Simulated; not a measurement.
Results of a calculation; reference values are marked as such.
Exchange energies: the exact (Fock) value of the Kohn-Sham orbitals and density-functional approximations, as 100 (|E| - |E exact|)/|E exact|, negative where the magnitude is too small. Species: Ba [Xe] 6s2; Au76+ [He] 2s1; As [Ar] 3d10 4s2 4p3; Be2+ [He]. Level of theory: non-relativistic Kohn-Sham, exchange-only B88, spin-polarised, spherical densities, point nucleus (a radial shooting solver on a logarithmic mesh with Libxc functionals). Every spin shell is full or empty, so the densities are truly spherical. Functionals are evaluated on that one density, not self-consistently.

functional             Ba     Au76+        As      Be2+
exact (hartree)  -189.025  -56.6636  -81.3525  -2.26616
LDA                 -4.65    -13.16     -5.61    -14.00
PBE                 -0.42     -1.40     -0.28     -1.58
revPBE              -0.29     -0.12     -0.08     -0.11
PW86                -0.23     +0.29     +0.23     +0.25
OPTX                +1.33     -0.26     +0.92     -0.25
WC                  -0.81     -3.36     -0.88     -3.60
AM05                -4.35    -10.31     -5.13    -10.78
EV93                -0.37     +4.05     +0.21     +4.36
SCAN                +0.13     -0.27     +0.34     +0.26
r2SCAN              -0.14     -0.32     +0.08     +0.26
MS2                 -0.62     +0.31     -0.29     +0.35
Tao-Mo              -0.83     +0.42     -0.51     +0.35
MVS                 +0.04     -0.46     +0.12     +0.29

Time and hardware: 4 timed runs behind this took 0.05 to 0.23 s of wall time each, on one thread (processor not recorded).
